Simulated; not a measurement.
Reaction (redistribution): `CSB[SiH2]O` + `C=N[SiH2]Cl` → `C=N[SiH2][SiH2]O` + `CSBCl`

Calculated with an electronic-structure code (gas phase, PBE0-D4/def2-TZVP geometries, no zero-point term in ΔE). CBS: MP2 limit from def2 TZ/QZ plus the TZ coupled-cluster correction, frozen cores. DFT in def2-TZVPP. One conformer a species, not always the lowest.

| level | ΔE (kcal/mol) |
| --- | --- |
| ωB97M-V | 6.0 |
| LC-ωPBE | 5.2 |
| MP2/def2-SVP | 1.6 |
| SCS-MP2/def2-QZVPP | 6.5 |

Task: What does CCSD(T)/CBS give? (An estimate is asked.)

Result: Computed: +6.2 kcal/mol. The listed levels differ from it by -0.2, -1.0, -4.6, 0.3 kcal/mol.

Largest T1 diagnostic among the species: 0.014.

From BLYP to BHLYP (50 % exact exchange), in def2-TZVPP and without D4, ΔE moves by +1.9 kcal/mol. Leaving LDA and LC-ωPBE aside and taking each functional with its dispersion term where it has one, the values, not all of them listed here, spread over 3.1 kcal/mol, from PBE-D4 to BHLYP-D4. In def2-TZVPP, CCSD(T) changes the Hartree–Fock value by −2.5 kcal/mol (the triples alone add −0.5 kcal/mol) and MP2 changes it by −2.2 kcal/mol.

CCSD(T)/CBS has its own doubt, a few kJ/mol and more with outer-core shells, so smaller differences from it don't rank the levels.

Wall times of runs on species here (8 to 12 atoms): PBE-D4/def2-TZVPP single point (4 runs), 2.7 to 3 s each; CCSD(T)/def2-TZVPP single point (4 runs), 70 s to 3.3 min each. They ran on 2 to 4 threads of Arm Neoverse V1 or Arm Neoverse V2 (where recorded). Some hosts were shared, so the times are rough. The program was a development build.
